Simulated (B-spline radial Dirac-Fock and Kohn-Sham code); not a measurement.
# Core and valence levels of Ra⁸⁷⁺

System: Ra⁸⁷⁺, 1s1; nuclear rms radius 5.7211 fm (A = 226).

Input of the calculation (task.json; shells as n, l, electrons):

```json
{"items": [{
  "Z": 88,
  "q": 87,
  "cfg": [[1, 0, 1]],
  "A": 226,
  "rrms": 5.7211,
  "do": ["binding"]
}]}
```

Command: `python xray_run.py task.json out`

Model: multi-electron Dirac-Fock with separately optimised hole states, Breit and Lamb-shift corrections added in first order. Program: a B-spline atomic structure program. Correlation and solid-state effects are left out. Energies are counted from the vacuum level.

All terms are in eV, carry their sign (relaxation lowers the binding energy) and add up to the binding energy; ⟨r⟩ is the mean radius of the orbital in the initial state.

| subshell | −ε (Koopmans) | relaxation | Breit | self-energy | vacuum polarisation | binding energy | ⟨r⟩ (bohr) |
| --- | --- | --- | --- | --- | --- | --- | --- |
| K | 119156.3 | 0.00 | 0.00 | -297.33 | 69.68 | 118928.6 | 0.014 |

For the deepest level, K (1s), the Breit terms make up 0.000 % of the binding energy, QED -0.191 % and orbital relaxation 0.000 %.

Going to the tabulated ground configuration of the next ion removes an electron from K (1s), computed at 118928.6 eV. NIST lists 118929.5 ± 1.1 eV as the ionisation energy of this species (theoretical), +0.87 eV from the computed value, within the stated uncertainty.
